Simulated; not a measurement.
Reactions of C$_{8}$H$_{10}$O, SMILES `Cc1ccc(O)cc1C`.

Calculated with an electronic-structure code (gas phase, PBE0-D4/def2-TZVP geometries, no zero-point term in ΔE). CBS: MP2 limit from def2 TZ/QZ plus the TZ coupled-cluster correction, frozen cores. This one scheme is used for every species, atoms too. For atomizations the MP2-based limit and the directly extrapolated one differ by several kJ/mol either way, and by 10 to 25 for some Ge, Se and Sn compounds, so smaller differences from it don't rank the levels. Functionals use def2-TZVPP. No spin–orbit coupling; open shells (•) take unrestricted orbitals. Spin–orbit coupling would lower the free atoms: a little for C, O. One conformer a species, not always the lowest.

| reaction | CCSD(T)/CBS(def2) (kJ/mol) |
| --- | --- |
| `Cc1ccc(O)cc1C` + H₂ → `Cc1cccc(O)c1` + CH₄ | -59 |
| `Cc1ccc(O)cc1C` + H₂ → `Cc1ccccc1C` + H₂O | -87 |
| `Cc1ccc(O)cc1C` + CH₄ → `Cc1ccc(C)c(C)c1` + H₂O | -27 |
| `Cc1ccc(O)cc1C` + `CCCS` → `CCCSC` + `Cc1cccc(O)c1` | 12 |
| `Cc1ccc(O)cc1C` + `COBS` → `CCOBS` + `Cc1ccc(O)cc1` | -3 |
| `Cc1ccc(O)cc1C` → `[CH2]` (triplet) + `Cc1ccc(O)cc1` | 447 |
| `Cc1ccc(O)cc1C` → `[CH2]` (triplet) + `Cc1cccc(O)c1` | ? |
| `Cc1ccc(O)cc1C` + `FC1=CCN1` → `CC1=C(F)NC1` + `Cc1ccc(O)cc1` | ? |
| `Cc1ccc(O)cc1C` + `C#CO` → `C#COC` + `Cc1cccc(O)c1` | ? |
| `Cc1ccc(O)cc1C` → 8 C• + 10 H• + O• | 8621 |

(1) Fill in the missing values. (Best estimate.)

Largest T1 diagnostic: 0.013, for `COBS`.

Results:

(1) The program gave: `Cc1ccc(O)cc1C` → `[CH2]` (triplet) + `Cc1cccc(O)c1`: +444.1 kJ/mol; `Cc1ccc(O)cc1C` + `FC1=CCN1` → `CC1=C(F)NC1` + `Cc1ccc(O)cc1`: -2.6 kJ/mol; `Cc1ccc(O)cc1C` + `C#CO` → `C#COC` + `Cc1cccc(O)c1`: +49.9 kJ/mol.

Wall-clock times of runs on species here (2 to 21 atoms): PBE0-D4/def2-TZVPP single point (17 runs), 0.05 to 7.5 s each on 2 to 4 threads, plus one NVIDIA H100 GPU for 5 of the runs; PBE0-D4/def2-TZVP vibrational analysis (11 runs), 0.15 s to 4.7 min each on 2 to 4 threads, plus one NVIDIA H100 GPU for 2 of the runs. They ran on various AMD EPYC, Arm Neoverse and Intel Xeon processors (where recorded). Some hosts and some GPUs were shared, so the times are rough. The program was a development build.
